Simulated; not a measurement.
`Cl[SiH2][SiH]1CC1` → `[SiH3]C1(Cl)C[SiH2]1`  (isomerisation)

Calculated with an electronic-structure code (gas phase, PBE0-D4/def2-TZVP geometries, no zero-point term in ΔE). CCSD(T)/CBS is the MP2 limit (def2-TZVPP, def2-QZVPP) plus CCSD(T) − MP2 in def2-TZVPP, frozen cores. Functionals use def2-TZVPP. B3LYP here is the variant with VWN-RPA as its local correlation; programs differ in this. One conformer a species, not always the lowest.

```
             level  ΔE (kJ/mol)
         r2SCAN-D4        169.4
           PBE0-D4        170.0
           ωB97M-V        158.1
             B3LYP        165.6
SCS-MP2/def2-TZVPP        154.8
SCS-MP2/def2-QZVPP        155.1
     MP2/CBS(def2)        158.1
    CCSD/CBS(def2)        161.8
```

Task: What does CCSD(T)/CBS give? (Estimate.)

Result: the program gave: +159.9 kJ/mol. The listed levels differ from it by 9.5, 10.1, -1.8, 5.7, -5.1, -4.8, -1.8, 1.9 kJ/mol.

Largest T1 diagnostic among the species: 0.012.

The D4 term adds −5.1 kJ/mol with B3LYP and −2.4 kJ/mol with PBE0; it sums over pairs of atoms, weighted by their polarisabilities, and B3LYP, whose exchange is more repulsive, gets the larger term. In def2-TZVPP, CCSD(T) changes the Hartree–Fock value by −6.1 kJ/mol (the triples alone add −1.9 kJ/mol) and MP2 changes it by −7.9 kJ/mol.

CCSD(T)/CBS has its own doubt, a few kJ/mol and more with outer-core shells, so smaller differences from it don't rank the levels.

Wall times of runs on species here (12 atoms): PBE0-D4/def2-TZVPP single point (2 runs), 2.2 to 4.9 s each; wB97M-V/def2-TZVPP single point (2 runs), 7.5 to 17 s each; MP2/def2-QZVPP single point (2 runs), 17 to 43 s each; CCSD(T)/def2-TZVPP single point (2 runs), 53 s to 3.9 min each. They ran on 4 threads of Arm Neoverse V1 or Intel Xeon 6975P-C. The hosts were shared, and the program was a development build.
